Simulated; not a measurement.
Fl I, configuration [Rn] 5f14 6d8 7s2 7p2 6f2 (a chosen configuration; the ground configuration is not known).

Calculated with a radial shooting solver on a logarithmic mesh with Libxc functionals: scalar-relativistic Kohn-Sham, LDA (Slater exchange, Perdew-Wang correlation), spin-unpolarised, spherical densities, point nucleus.

Energy parts (hartree):
part                        energy
total                  -49409.6254
kinetic                 68149.0677
electron-nucleus      -134213.1544
Hartree                 17339.2788
exchange-correlation     -684.8175

Orbitals (lengths in bohr, moments of r in powers of bohr; r(90%) holds 90 % of the orbital's charge):
orbital  occ.  eigenvalue (hartree)   <1/r>  r(90%)
1s          2             -7488.744   203.3  0.0180
2s          2             -1540.275   47.69  0.0627
2p          6             -1129.479   32.15  0.0669
3s          2             -414.8188   16.75   0.153
3p          6             -305.8377   12.60   0.172
3d         10             -244.6176   11.29   0.164
4s          2             -120.0873   7.268   0.316
4p          6             -84.98149   5.737   0.362
4d         10             -61.72599   5.119   0.382
4f         14             -40.44680   4.753   0.373
5s          2             -32.33004   3.443   0.611
5p          6             -20.59154   2.753   0.719
5d         10             -12.05630   2.353   0.823
6s          2              -6.74785   1.582    1.23
5f         14              -4.29192   1.927    1.01
6p          6              -3.50124   1.207    1.55
6d          8              -1.21419  0.8781    2.15
7s          2              -1.06673  0.6458    2.84
7p          2              -0.45705  0.4466    4.06
6f          2              -0.01964  0.1407    15.2

The highest occupied level is 6f at -0.534 eV. Summed over all electrons, <r^2> = 285.8 bohr^2, which gives a Langevin (diamagnetic) susceptibility term of -226 x 10^-6 cm^3/mol. The density falls to 0.001 e/bohr^3 at r = 4.64 bohr.

The run behind this took 0.17 s on one thread (processor not recorded).
